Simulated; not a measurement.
Neutral hassium, 108 electrons, occupied as [Rn] 5f14 6d6 6f2 (not the ground configuration). Method: Dirac Kohn-Sham, PBEsol, spin-unpolarised, spherical densities, point nucleus; open shells fill j = l - 1/2 first; computed with a radial shooting solver on a logarithmic mesh with Libxc functionals.

Spin-orbit splittings of the eigenvalues, e(l+1/2) - e(l-1/2), with zeta = 2 splitting/(2l+1) and mean radii in bohr:

| shell | occ. | splitting (eV) | zeta (eV) | <r> j=l-1/2 | <r> j=l+1/2 |
|---|---|---|---|---|---|
| 2p | 6 | 8862 | 5908 | 0.03383 | 0.04656 |
| 3p | 6 | 2126 | 1417 | 0.1056 | 0.1283 |
| 3d | 10 | 378.0 | 151.2 | 0.1095 | 0.1158 |
| 4p | 6 | 596.7 | 397.8 | 0.2403 | 0.2823 |
| 4d | 10 | 99.53 | 39.81 | 0.2742 | 0.2856 |
| 4f | 14 | 28.82 | 8.233 | 0.2656 | 0.2709 |
| 5p | 6 | 165.7 | 110.5 | 0.4977 | 0.5825 |
| 5d | 10 | 23.78 | 9.512 | 0.6226 | 0.6492 |
| 5f | 14 | 4.485 | 1.282 | 0.7943 | 0.8151 |
| 6p | 6 | 30.56 | 20.38 | 1.113 | 1.363 |
| 6d | 6 | 2.146 | 0.8585 | 1.866 | 1.992 |
| 6f | 2 | 0.001628 | 0.0004653 | 10.46 | 10.48 |

Run time: the run behind this took 0.26 s of wall time on one thread (processor not recorded).
